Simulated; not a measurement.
Consider the redistribution: `C#[C][SnH2][C]#C` + `B[SiH](F)F` → `[BH2][SnH2][C]#C` + `C#C[SiH](F)F`.

Gas-phase electronic energies from the program, PBE0-D4/def2-TZVP geometries. CCSD(T)/CBS is the MP2 limit (def2-TZVPP, def2-QZVPP) plus CCSD(T) − MP2 in def2-TZVPP, frozen cores. Elements past krypton have def2 core potentials. For Sn outer-core shells are correlated without core-valence functions, which leaves a few kJ/mol of doubt a bond.

`C#[C][SnH2][C]#C`:

Cartesian coordinates in Å:
```
C 0.884 2.105 -1.620
C 0.434 1.470 -0.699
Sn -0.345 0.410 0.909
C -0.320 -1.604 0.403
C -0.317 -2.778 0.129
H 1.282 2.660 -2.438
H 0.644 0.655 2.267
H -1.951 0.898 1.168
H -0.311 -3.815 -0.119
```

`B[SiH](F)F`:

Z-matrix (Å, degrees):
```
Si
F 1 1.594
F 1 1.594 2 106.1
B 1 2.012 2 111.5 3 121.5
H 1 1.486 2 107.5 3 -114.7
H 4 1.194 1 120.9 2 -150.9
H 4 1.194 1 120.9 2 32.7
```

`[BH2][SnH2][C]#C`:

Cartesian coordinates in Å:
```
B -1.475 -1.442 0.111
Sn -0.626 0.631 0.213
C 1.421 0.629 -0.208
C 2.602 0.595 -0.455
H -2.635 -1.618 0.328
H -0.785 -2.377 -0.158
H -0.798 1.328 1.763
H -1.349 1.685 -0.920
H 3.645 0.570 -0.673
```

`C#C[SiH](F)F`:

Cartesian coordinates in Å:
```
C -0.913 0.885 -1.507
C -0.350 0.333 -0.595
Si 0.469 -0.438 0.820
F -0.100 -1.901 1.015
F 2.017 -0.563 0.518
H -1.408 1.368 -2.318
H 0.286 0.316 2.068
```

| species | CCSD(T)/CBS(def2) energy (Eh) |
| --- | --- |
| `C#[C][SnH2][C]#C` | -368.49595 |
| `B[SiH](F)F` | -515.35308 |
| `[BH2][SnH2][C]#C` | -317.81248 |
| `C#C[SiH](F)F` | -566.05448 |

Work out ΔE.

ΔE = (-317.81248) + (-566.05448) − (-368.49595) − (-515.35308) = -0.01793 Eh = -47.1 kJ/mol.

Largest T1 diagnostic among the species: 0.014.

At CCSD(T), def2-SVP lies +3.9 kJ/mol from the extrapolated value and def2-TZVPP +2.4 kJ/mol. Leaving LDA and LC-ωPBE aside and taking each functional with its dispersion term where it has one, the values, not all of them listed here, spread over 10.7 kJ/mol, from r2SCAN-D4 to ωB97X-V. LDA lies −6.3 kJ/mol from PBE without D4.

Wall times of runs on species here (7 to 9 atoms): LC-wPBE/def2-TZVPP single point (3 runs), 2.1 to 2.5 s each; CCSD(T)/def2-SVP single point (4 runs), 1.9 to 6 s each; r2SCAN-D4/def2-TZVPP single point (4 runs), 3.5 to 4.8 s each; MP2/def2-QZVPP single point (4 runs), 12 to 18 s each; PBE0-D4/def2-TZVP relaxation (4 runs), 15 to 40 s each; PBE0-D4/def2-TZVP vibrational analysis (4 runs), 64 s to 2.3 min each. They ran on 2 to 4 threads of Arm Neoverse V1 or Arm Neoverse V2 (where recorded). Some hosts were shared with other jobs. The program was a development build.
